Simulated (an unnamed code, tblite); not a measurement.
Forces on Ta(NEt)F3 (C₂H₅F₃NTa) at its PBE-D4/def2-SVP geometry. Total charge 0; singlet.

In the def2 sets Ta takes a core potential; there is no spin–orbit coupling. The xTB rows come from tblite.

GFN1-xTB (tblite), largest force 1.40 eV/Å:

```xyz
12
positions Å, forces eV/Å
Ta    1.242    1.834   -0.020    0.736    1.148   -0.331
N     0.316    0.385    0.413   -0.472   -0.686   -0.045
C    -0.445   -0.792    0.694   -0.004   -0.134    0.657
C    -1.041   -1.422   -0.569   -0.144   -0.114   -0.500
H     0.203   -1.533    1.216   -0.176    0.250   -0.285
H    -1.260   -0.540    1.411    0.240   -0.032   -0.340
H    -1.623   -2.331   -0.316    0.337    0.509   -0.065
H    -1.716   -0.709   -1.084    0.353   -0.309    0.292
H    -0.240   -1.710   -1.280   -0.356    0.172    0.386
F     1.947    2.525    1.603   -0.383   -0.395   -0.790
F     0.016    3.028   -0.847    0.574   -0.640    0.418
F     2.600    1.266   -1.221   -0.705    0.231    0.603
```

GFN2-xTB (tblite), largest force 1.34 eV/Å:

```
Ta 0.163 0.260 -0.108
N -0.716 -1.106 0.260
C 0.153 0.133 0.467
C -0.251 -0.254 -0.590
H -0.166 0.303 -0.319
H 0.279 0.001 -0.379
H 0.378 0.574 -0.088
H 0.452 -0.357 0.371
H -0.420 0.235 0.487
F -0.016 0.019 -0.201
F 0.192 0.013 0.033
F -0.048 0.178 0.068
```

PBE0-D4/def2-TZVP (unnamed code), largest force 1.09 eV/Å:

```
Ta -0.569 -0.890 0.260
N 0.441 0.707 -0.289
C -0.085 -0.192 0.342
C -0.062 -0.045 -0.238
H -0.290 0.385 -0.293
H 0.403 -0.085 -0.386
H 0.291 0.445 -0.085
H 0.333 -0.336 0.269
H -0.378 0.146 0.364
F -0.165 -0.126 -0.545
F 0.457 -0.288 0.240
F -0.376 0.280 0.361
```

Wall time with 12 atoms in the input: PBE0-D4/def2-TZVP single point in the unnamed code, 7 s on 4 threads, on Arm Neoverse V1. The hosts were shared, so the times are rough. The unnamed code was a development build.
